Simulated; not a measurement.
Reaction (redistribution): `CN(C)[Si]Cl` + `[CH3][Mo](=[NH])(=[NH])[F]` → `CN(C)[Si]F` + `[CH3][Mo](=[NH])(=[NH])[Cl]`

Calculated with an electronic-structure code (gas phase, PBE0-D4/def2-TZVP geometries, no zero-point term in ΔE). CBS: MP2 limit from def2 TZ/QZ plus the TZ coupled-cluster correction, frozen cores. DFT in def2-TZVPP. def2 core potentials past Kr. For Mo outer-core shells are correlated without core-valence functions, which leaves a few kJ/mol of doubt a bond. Each species was taken in one conformer, which may not be the lowest.

CCSD(T)/CBS gives -56.5 kJ/mol.

(1) Another level gave -48.1 kJ/mol. Which?
A. ωB97X-V/def2-TZVPP
B. PBE/def2-TZVPP
C. BHLYP-D4/def2-TZVPP
D. CAM-B3LYP-D4/def2-TZVPP

Largest T1 diagnostic among the species: 0.022, so the coupled-cluster value is less sure than usual.

## Answers

(1) D. CAM-B3LYP-D4 -48.1, BHLYP-D4 -54.3, ωB97X-V -44.0, PBE -36.4 kJ/mol.

Leaving LDA and LC-ωPBE aside and taking each functional with its dispersion term where it has one, the values, not all of them listed here, spread over 22.1 kJ/mol, from PBE-QIDH to revPBE-D4. LDA lies −3.2 kJ/mol from PBE without D4. At CCSD(T), def2-SVP lies +7.3 kJ/mol from the extrapolated value and def2-TZVPP +0.4 kJ/mol.

CCSD(T)/CBS has its own doubt, a few kJ/mol and more with outer-core shells, so smaller differences from it don't rank the levels.

Wall times of runs on species here (10 to 11 atoms): LC-wPBE/def2-TZVPP single point (3 runs), 1.3 to 3.1 s each; BHLYP-D4/def2-TZVPP single point (4 runs), 1.4 to 4.2 s each; CCSD(T)/def2-SVP single point (4 runs), 2.6 to 15 s each; CCSD(T)/def2-TZVPP single point (4 runs), 57 s to 6.2 min each. They ran on 4 threads of various AMD EPYC, Arm Neoverse and Intel Xeon processors. The hosts were shared with other jobs. The program was a development build.
